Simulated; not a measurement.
C₆H₂MoO₆⁺, that is Mo(C(OH)H)(CO)5 with one electron fewer, relaxed as a doublet with UKS r2SCAN-D4/def2-SVP, starting from the r2SCAN-D4/def2-SVP geometry of the neutral singlet. Force threshold 0.03 eV/Å.

In the def2 sets Mo takes a core potential; there is no spin–orbit coupling.

Start:

| atom | x (Å) | y (Å) | z (Å) |
| --- | --- | --- | --- |
| Mo1 | -0.0296 | 0.2362 | 0.3702 |
| C2 | -0.0955 | -0.6872 | -1.5063 |
| O3 | 0.5936 | -1.7529 | -1.8772 |
| H4 | -0.7390 | -0.3290 | -2.3425 |
| H5 | 0.4080 | -2.0124 | -2.7965 |
| C6 | 0.0072 | 1.1787 | 2.2149 |
| O7 | 0.0326 | 1.6972 | 3.2415 |
| C8 | 2.0217 | 0.1501 | 0.3280 |
| O9 | 3.1690 | 0.0809 | 0.2935 |
| C10 | -2.0802 | 0.2752 | 0.3766 |
| O11 | -3.2313 | 0.2979 | 0.3684 |
| C12 | 0.0038 | -1.6116 | 1.2632 |
| O13 | 0.0353 | -2.6538 | 1.7484 |
| C14 | -0.0413 | 2.0560 | -0.5726 |
| O15 | -0.0541 | 3.0747 | -1.1095 |

| step | energy (eV) | largest force component (eV/Å) | SCF passes |
| --- | --- | --- | --- |
| 1 | -20363.9114 | 2.742 | 27 |
| 2 | -20364.1342 | 0.479 | 36 |
| 3 | -20364.1597 | 0.261 | 31 |
| 4 | -20364.1640 | 0.304 | 31 |
| 5 | -20364.1748 | 0.087 | 29 |
| 6 | -20364.1798 | 0.103 | 25 |
| 7 | -20364.1843 | 0.338 | 29 |
| 8 | -20364.1863 | 0.310 | 25 |
| 9 | -20364.1876 | 0.179 | 25 |
| 10 | -20364.1879 | 0.063 | 27 |
| 11 | -20364.1881 | 0.023 | 29 |

Force components are those of the run's own axes.

End:

```
atom   x (Å)   y (Å)   z (Å)
 Mo1  -0.127   0.313   0.296
  C2   0.009  -0.792  -1.455
  O3   0.739  -1.832  -1.715
  H4  -0.624  -0.460  -2.311
  H5   0.630  -2.179  -2.622
  C6   0.142   1.057   2.292
  O7   0.345   1.383   3.361
  C8   1.952   0.331   0.179
  O9   3.085   0.337   0.079
 C10  -2.219   0.309   0.379
 O11  -3.357   0.296   0.432
 C12  -0.220  -1.568   1.188
 O13  -0.284  -2.609   1.643
 C14  -0.060   2.195  -0.625
 O15  -0.012   3.219  -1.121
```

By distances, no bond broke or formed. The bond that changes most is Mo1–C6, from 2.07 to 2.15 Å (atoms count from 1).

No frequencies were taken in this run, so the end may be a saddle point.

Run time 3.3 min (4 threads of Intel Xeon on a shared host).
